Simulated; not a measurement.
Reactions of `O=COC(F)[SiH3]`.

Isolated molecules relaxed with PBE0-D4/def2-TZVP; ΔE leaves out vibrations. CBS: MP2 limit from def2 TZ/QZ plus the TZ coupled-cluster correction, frozen cores. This one scheme is used for every species, atoms too. DFT in def2-TZVPP. No spin–orbit coupling; open shells (•) take unrestricted orbitals. Spin–orbit coupling would lower the free atoms: a little for C, F, O, Si. Each species was taken in one conformer, which may not be the lowest. Close contacts that the SMILES don't draw, and that count in the energies: H···Al 1.98 Å in `[CH3][AlH][SiH2]S[SiH3]`.

```json
{"reaction": "`O=COC(F)[SiH3]` + `CN[SiH3]` → `CN[SiH2]C=O` + `OC(F)[SiH3]`", "PBE-D4 (kcal/mol)": "10.5", "ωB97X-V (kcal/mol)": "11.3", "B2PLYP (kcal/mol)": "11.0"}
{"reaction": "`O=COC(F)[SiH3]` → `O=CO[SiH3]` + `[CH]F`", "PBE-D4 (kcal/mol)": "64.1", "ωB97X-V (kcal/mol)": "59.4", "B2PLYP (kcal/mol)": "56.3"}
{"reaction": "`O=COC(F)[SiH3]` + `CBNC` → `CBNC[SiH3]` + `O=COCF`", "PBE-D4 (kcal/mol)": "-3.0", "ωB97X-V (kcal/mol)": "-3.0", "B2PLYP (kcal/mol)": "-3.1"}
{"reaction": "`O=COC(F)[SiH3]` + `NC=O` → `O=CNC(F)[SiH3]` + `O=CO`", "PBE-D4 (kcal/mol)": "-6.2", "ωB97X-V (kcal/mol)": "-5.4", "B2PLYP (kcal/mol)": "-5.3"}
{"reaction": "`O=COC(F)[SiH3]` + HCl → `FC([SiH3])Cl` + `O=CO`", "PBE-D4 (kcal/mol)": "-3.0", "ωB97X-V (kcal/mol)": "-1.0", "B2PLYP (kcal/mol)": "-1.6"}
{"reaction": "`O=COC(F)[SiH3]` + `[CH3][AlH][SiH2]S` → `[CH3][AlH][SiH2]S[SiH3]` + `O=COCF`", "PBE-D4 (kcal/mol)": "-27.4", "ωB97X-V (kcal/mol)": "-25.1", "B2PLYP (kcal/mol)": "-24.1"}
{"reaction": "`O=COC(F)[SiH3]` → `CC(=O)O[SiH2]F`", "PBE-D4 (kcal/mol)": "-86.2", "ωB97X-V (kcal/mol)": "-90.8", "B2PLYP (kcal/mol)": "-93.4"}
{"reaction": "`O=COC(F)[SiH3]` → 2 C• + F• + 5 H• + 2 O• + Si•", "PBE-D4 (kcal/mol)": "1030.9", "ωB97X-V (kcal/mol)": "1005.6", "B2PLYP (kcal/mol)": "989.3"}
{"reaction": "`O=COC(F)[SiH3]` → `C=C[Si](O)(O)F`", "PBE-D4 (kcal/mol)": "-111.1", "ωB97X-V (kcal/mol)": "-116.6", "B2PLYP (kcal/mol)": "-122.3"}
{"reaction": "`O=COC(F)[SiH3]` → `O=C[SiH](O)CF`", "PBE-D4 (kcal/mol)": "-20.8", "ωB97X-V (kcal/mol)": "-22.0", "B2PLYP (kcal/mol)": "-23.9"}
```

(1) Give the CCSD(T)/CBS values in the same order. (An estimate is asked.)

Largest T1 diagnostic: 0.018, for `[CH]F`.

Answers

(1) The program gave: 9.3, 56.3, -3.3, -5.8, -1.4, -26.5, -95.0, 999.9, -127.7, -26.1 kcal/mol.

Wall-clock times of runs on species here (2 to 15 atoms): PBE-D4/def2-TZVPP single point (19 runs), 0.25 to 4.6 s each on 2 to 4 threads; wB97X-V/def2-TZVPP single point (19 runs), 0.6 to 14 s each on 2 to 4 threads; PBE0-D4/def2-TZVP relaxation (19 runs), 0.65 to 85 s each on 2 to 4 threads, plus one NVIDIA H100 GPU for one of the runs; PBE0-D4/def2-TZVP vibrational analysis (12 runs), 1.5 s to 4.9 min each on 2 to 4 threads. They ran on various AMD EPYC, Arm Neoverse and Intel Xeon processors (where recorded). Some hosts and some GPUs were shared, and the program was a development build.
